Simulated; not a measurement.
Total energies of `OC1CB1F`.

```json
{"atom": "O1", "x (Å)": "-1.423", "y (Å)": "0.216", "z (Å)": "-0.877"}
{"atom": "C2", "x (Å)": "-0.131", "y (Å)": "-0.239", "z (Å)": "-0.574"}
{"atom": "C3", "x (Å)": "0.751", "y (Å)": "0.703", "z (Å)": "0.322"}
{"atom": "B4", "x (Å)": "0.304", "y (Å)": "-0.645", "z (Å)": "0.830"}
{"atom": "F5", "x (Å)": "0.147", "y (Å)": "-1.439", "z (Å)": "1.860"}
{"atom": "H6", "x (Å)": "-2.031", "y (Å)": "-0.523", "z (Å)": "-0.797"}
{"atom": "H7", "x (Å)": "0.431", "y (Å)": "-0.592", "z (Å)": "-1.440"}
{"atom": "H8", "x (Å)": "0.229", "y (Å)": "1.557", "z (Å)": "0.756"}
{"atom": "H9", "x (Å)": "1.723", "y (Å)": "0.963", "z (Å)": "-0.081"}
```

The species carries charge 0 and has multiplicity 1. The structure was optimised at the PBE0-D4/def2-TZVP level. It is one conformer, not always the lowest. Basis def2-TZVPP.

RPA on PBE orbitals: Hartree–Fock energy of these orbitals -277.09885 Eh, correlation -1.42604 Eh (frozen core).

```
 functional  energy without D4 (Eh)  D4 term (kJ/mol)
LDA (SPW92)              -276.46318                 –
        PBE              -278.32143             -13.3
     revPBE              -278.55123             -46.6
     r2SCAN              -278.49637              -3.2
     B97M-V              -278.59542                 –
       PBE0              -278.33503             -11.0
      B3LYP              -278.64671             -21.3
    r2SCANh              -278.48255              -3.4
    r2SCAN0              -278.46291              -3.7
  CAM-B3LYP              -278.53341             -10.9
    LC-ωPBE              -278.46954                 –
    ωB97M-V              -278.54690                 –
     B2PLYP              -278.44028                 –
   PBE-QIDH              -278.29391                 –
```

Q: Give the same for BLYP, HSE06 (plane-wave form), BHLYP, ωB97X-V. (Best estimate.)

A: the program gave:
| functional | energy without D4 (Eh) | D4 term (kJ/mol) |
| --- | --- | --- |
| BLYP | -278.57060 | -30.2 |
| HSE06 (plane-wave form) | -278.32134 | -10.1 |
| BHLYP | -278.50391 | -14.7 |
| ωB97X-V | -278.55220 | – |

B3LYP takes the VWN-RPA correlation (the form of Gaussian; ORCA's B3LYP/G). HSE06 is the plane-wave form, built on full-range PBE exchange. The double hybrids freeze the cores in their second-order part.

LC-ωPBE has ω = 0.4 bohr⁻¹.

Wall-clock times of runs on this molecule (9 atoms): LC-wPBE/def2-TZVPP single point, 3.3 s; PBE0-D4/def2-TZVPP single point, 3.4 s; wB97X-V/def2-TZVPP single point, 9 s; wB97M-V/def2-TZVPP single point, 14 s; PBE0-D4/def2-TZVP relaxation, 40 s; PBE0-D4/def2-TZVP vibrational analysis, 2.4 min. They ran on 2 threads of Arm Neoverse V1. The hosts were shared, so the times are rough. The program was a development build.
